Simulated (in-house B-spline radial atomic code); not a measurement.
# The lawrencium ion Lr⁵⁺: [He] 2s1 2p6 3s2 3p6 3d10 4s2 4p6 4d10 4f14 5s2 5p6 (5d3/2)3 (5d5/2)6 5f14 6s2 6p6 (with a hole in an inner shell)

Computed with a B-spline radial code for spherical atoms: Dirac-Hartree-Fock, average of the jj configuration, Fermi nucleus of rms radius 5.94651 fm.

Screening seen three ways: the hydrogenic charge with the same mean radius, Z_r = [3n² - l(l+1)]/(2<r>), the one with the same energy, Z_e = n√(-2ε), and Slater's rules. Values are occupation-weighted means over j. An effective charge above Z reflects the relativistic contraction of the inner shells.

| shell | electrons | ε (eV) | <r> (bohr) | Z_r | Z_e | Slater |
| --- | --- | --- | --- | --- | --- | --- |
| 1s | 2 | -154810 | 0.01143 | 131.22 | 106.67 | 102.70 |
| 2s | 1 | -30775 | 0.047 | 127.66 | 95.12 | 99.20 |
| 2p | 6 | -25196 | 0.04507 | 110.94 | 86.07 | 99.20 |
| 3s | 2 | -8217.6 | 0.1225 | 110.22 | 73.73 | 92.60 |
| 3p | 6 | -6681.7 | 0.128 | 97.67 | 66.48 | 92.60 |
| 3d | 10 | -5265.9 | 0.119 | 88.26 | 59.02 | 82.85 |
| 4s | 2 | -2338.2 | 0.2633 | 91.15 | 52.44 | 76.25 |
| 4p | 6 | -1820.6 | 0.2849 | 80.74 | 46.27 | 76.25 |
| 4d | 10 | -1285.6 | 0.2965 | 70.83 | 38.88 | 64.85 |
| 4f | 14 | -797.04 | 0.2843 | 63.30 | 30.62 | 53.45 |
| 5s | 2 | -618.53 | 0.533 | 70.36 | 33.71 | 46.35 |
| 5p | 6 | -444.78 | 0.5978 | 61.06 | 28.59 | 46.35 |
| 5d | 9 | -255.35 | 0.691 | 49.93 | 21.66 | 33.20 |
| 6s | 2 | -146.09 | 1.145 | 47.17 | 19.66 | 15.20 |
| 6p | 6 | -97.844 | 1.374 | 38.58 | 16.09 | 15.20 |
| 5f | 14 | -87.097 | 0.8923 | 35.30 | 12.65 | 22.45 |

The least bound orbital is 5f7/2 at -86.45 eV, while the most diffuse is 6p3/2 (<r> = 1.444 bohr against 0.899 bohr): energy order and size order differ. The part-filled 2s shell lies below the filled 5f shell in orbital energy.

For the 1s electron the small component carries 16.7 % of the norm, the zero-frequency Breit interaction raises the level by 744.1 eV, self-energy by 565.2 eV, and vacuum polarisation lowers it by 169.2 eV.

Run time: the calculation behind this needed 1.7 s of wall time on one thread (processor not recorded).
